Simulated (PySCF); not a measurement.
**A survey of $^{29}$Si NMR shifts**

[PySCF 2.14: shielding tensors at PBE0/pcSseg-1 (GIAO); geometry: PBE0-D3(BJ)/def2-SVP; in vacuum; averaged over atoms made equivalent by symmetry, fast rotation or ring inversion; relativity neglected; a single conformation]

Shieldings were converted by a linear fit to measured shifts: $^{29}$Si (scatter 9.7 ppm rms, 23.4 ppm with the 5 outliers that the fit left out vs TMS, solution or neat liquid). Occasional misses reach two or three times the rms, and more in compound classes unlike the fitted ones.

Q: Give the $^{29}$Si shifts of `FC[SiH2]O[SiH2][SiH3]`, `FC(F)(F)C(F)(F)[SiH2][GeH2][GeH3]`, `CCO[Si](OCC)(OCC)OCC`, `[F][GeH2][S][SiH3]`.

A: 
```
                                 compound                        environment  δ (ppm)
[F:1][CH2:2][SiH2:3][O:4][SiH2:5][SiH3:6]  Si5: silicon bonded to O, Si, 2 H    -27.4
[F:1][CH2:2][SiH2:3][O:4][SiH2:5][SiH3:6]   Si3: silicon bonded to C, O, 2 H    -31.2
[F:1][CH2:2][SiH2:3][O:4][SiH2:5][SiH3:6]     Si6: silicon bonded to Si, 3 H   -103.5
        FC(F)(F)C(F)(F)[SiH2][GeH2][GeH3]       silicon bonded to C, Ge, 2 H    -56.9
                     CCO[Si](OCC)(OCC)OCC              silicon bonded to 4 O    -82.2
                       [F][GeH2][S][SiH3]           silicon bonded to S, 3 H    -54.3
```

Relativistic effects, spin–orbit coupling among them, are left out; they matter for the fourth-row atoms present and their neighbours.

Cost: 4 timed runs behind this (PBE0/pcSseg-1 NMR shielding; inputs of 9 to 33 atoms) needed 26 to 91 s of wall time each, on 1 to 2 threads of various Arm Neoverse and Intel Xeon processors. The hosts were shared, so the times are rough.
